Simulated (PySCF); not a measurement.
CaCl, charge +1, singlet, at a GFN2-xTB geometry (such geometries of metal compounds can be far from the true shape).

The PySCF input:
```python
from pyscf import gto, scf, dft

mol = gto.M(
    atom='''
Ca   -0.000000   -0.000000   -1.062485
Cl    0.000000    0.000000    1.249982
''',
    basis='sto-3g',
    charge=1,
    spin=0,
    verbose=3,
)

mf = dft.RKS(mol)
mf.xc = 'tpss'
mf.kernel()
mf.analyze()
```

Task: What does this run give for the HOMO energy, number of basis functions, nuclear repulsion energy, total energy, HOMO-LUMO gap?

Result: 
```
Quantity                           Value
-------------------------  -------------
HOMO energy                     -9.86 eV
number of basis functions             22
nuclear repulsion energy      77.8045 Eh
total energy               -1125.7705 Eh
HOMO-LUMO gap                    2.01 eV
```
